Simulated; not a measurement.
Reactions of CH$_{8}$BClSi$_{2}$ (`BC([SiH3])[SiH2]Cl`).

Program: an electronic-structure code. Geometries: PBE0-D4/def2-TZVP. ΔE: electronic, gas phase. CBS: MP2 limit from def2 TZ/QZ plus the TZ coupled-cluster correction, frozen cores. This one scheme is used for every species. Elements past krypton have def2 core potentials. For As, Br, Ga, Sn outer-core shells are correlated without core-valence functions, which leaves a few kJ/mol of doubt a bond. Scalar relativity is left out up to krypton. Each species was taken in one conformer, which may not be the lowest.

```json
{"reaction": "`BC([SiH3])[SiH2]Cl` + `BN` → `BB` + `NC([SiH3])[SiH2]Cl`", "CCSD/CBS(def2) (kJ/mol)": "285", "CCSD(T)/CBS(def2) (kJ/mol)": "288"}
{"reaction": "`BC([SiH3])[SiH2]Cl` + `[F][SnH2][SH]` → `BC([SiH3])[SiH2]F` + `[SH][SnH2][Cl]`", "CCSD/CBS(def2) (kJ/mol)": "-75", "CCSD(T)/CBS(def2) (kJ/mol)": "-72"}
{"reaction": "`BC([SiH3])[SiH2]Cl` + `[OH][Ga]([Cl])[Cl]` → `[SiH3][O][Ga]([Cl])[Cl]` + `BC[SiH2]Cl`", "CCSD/CBS(def2) (kJ/mol)": "-85", "CCSD(T)/CBS(def2) (kJ/mol)": "-80"}
{"reaction": "`BC([SiH3])[SiH2]Cl` + HCl → `BC([SiH3])Cl` + `[SiH3]Cl`", "CCSD/CBS(def2) (kJ/mol)": "100", "CCSD(T)/CBS(def2) (kJ/mol)": "101"}
{"reaction": "`BC([SiH3])[SiH2]Cl` + `CN[SiH2][SiH3]` → `BN(C)[SiH2][SiH3]` + `[SiH3]C[SiH2]Cl`", "CCSD/CBS(def2) (kJ/mol)": "-122", "CCSD(T)/CBS(def2) (kJ/mol)": "-123"}
{"reaction": "`BC([SiH3])[SiH2]Cl` + `[NH2][GaH][SiH3]` → `[SiH3][NH][GaH][SiH3]` + `BC[SiH2]Cl`", "CCSD/CBS(def2) (kJ/mol)": "-40", "CCSD(T)/CBS(def2) (kJ/mol)": "-37"}
{"reaction": "`BC([SiH3])[SiH2]Cl` + `CC(N)O` → `BNC(C)O` + `[SiH3]C[SiH2]Cl`", "CCSD/CBS(def2) (kJ/mol)": "-124", "CCSD(T)/CBS(def2) (kJ/mol)": "-123"}
{"reaction": "`BC([SiH3])[SiH2]Cl` + CH₃OH → `CO[SiH2]Cl` + `BC[SiH3]`", "CCSD/CBS(def2) (kJ/mol)": "-87", "CCSD(T)/CBS(def2) (kJ/mol)": "-83"}
{"reaction": "`BC([SiH3])[SiH2]Cl` + `N[AsH2]` → `[SiH3]N[AsH2]` + `BC[SiH2]Cl`", "CCSD/CBS(def2) (kJ/mol)": "-41", "CCSD(T)/CBS(def2) (kJ/mol)": "-38"}
{"reaction": "`BC([SiH3])[SiH2]Cl` + `CC(F)Br` → `CC(F)([SiH3])Br` + `BC[SiH2]Cl`", "CCSD/CBS(def2) (kJ/mol)": "37", "CCSD(T)/CBS(def2) (kJ/mol)": "37"}
```

Largest T1 diagnostic: 0.015, for `[NH2][GaH][SiH3]`.

Wall-clock times of runs on species here (2 to 15 atoms): PBE0-D4/def2-TZVP relaxation (27 runs), 0.65 s to 2.7 min each on 2 to 4 threads, plus one NVIDIA H100 GPU for one of the runs; PBE0-D4/def2-TZVP vibrational analysis (22 runs), 1.5 s to 4.5 min each on 2 to 4 threads. They ran on various AMD EPYC, Arm Neoverse and Intel Xeon processors (where recorded). Some hosts and some GPUs were shared, so the times are rough. The program was a development build.
